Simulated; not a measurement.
Ac2+, configuration [Xe] 4f14 5d10 6s1 6p6 7s1 6d1 (not the ground configuration). All-electron calculation, Dirac Kohn-Sham, LDA (Slater exchange, Perdew-Zunger correlation), spin-unpolarised, spherical densities, point nucleus; open shells are shared between the two j in proportion to 2j + 1. Program: a radial shooting solver on a logarithmic mesh with Libxc functionals.

Spin-orbit splittings of the eigenvalues, e(l+1/2) - e(l-1/2), with zeta = 2 splitting/(2l+1) and mean radii in bohr:

shell  occ.  splitting (eV)  zeta (eV)  <r> j=l-1/2  <r> j=l+1/2
2p        6            3248       2165      0.04834      0.05816
3p        6           741.6      494.4       0.1456       0.1633
3d       10               ?          ?       0.1411       0.1464
4p        6           190.2      126.8       0.3366       0.3727
4d       10           35.26      14.10       0.3711       0.3821
4f       14           8.882      2.538       0.3761       0.3817
5p        6           43.04      28.70       0.7469       0.8273
5d       10           6.249      2.500       0.9420       0.9712
6p        6           7.393      4.929        1.757        1.968
6d        1          0.6614     0.2645        2.727        2.817

Estimate the 3d splitting.

Answer. 153.0 eV (zeta = 61.21 eV).

The run behind this needed 0.11 s of wall time on one thread (processor not recorded).
